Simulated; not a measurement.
Basis-set extrapolation for C₂H₁₀Si₂, SMILES `[SiH3]CC[SiH3]` (PBE0-D4/def2-TZVP geometry, frozen core). Multiplicity 1, RHF reference.

|  | def2-TZVPP | def2-QZVPP |
| --- | --- | --- |
| HF | -659.469411 | -659.491505 |
| MP2 correlation | -0.615795 | -0.656142 |
| CCSD(T) correlation | -0.707713 | not run |

Energies in hartree. Use E(X) = E(∞) + A·exp(−7.88·√X) for Hartree–Fock and E(X) = E(∞) + B·X^(−2.97) for correlation, with X = 3 and 4, and add CCSD(T) minus MP2 of the smaller set to the MP2 limit.

Question: What is the CCSD(T) energy at the basis-set limit?

Answer: HF limit: -659.491505 + (-0.022094) × 0.13774 = -659.49455. MP2 limit: -0.656142 + (-0.040347) × 0.74074 = -0.68603. Higher-order term: -0.707713 − (-0.615795) = -0.09192. Total: -660.27250 hartree, 250.4 kJ/mol below CCSD(T)/def2-TZVPP.

Wall-clock times of runs on this molecule (14 atoms): PBE0-D4/def2-TZVPP single point, 2.9 s; CCSD(T)/def2-TZVPP single point, 2 min. They ran on 4 threads of AMD EPYC 7B13. The hosts were shared, and the program was a development build.
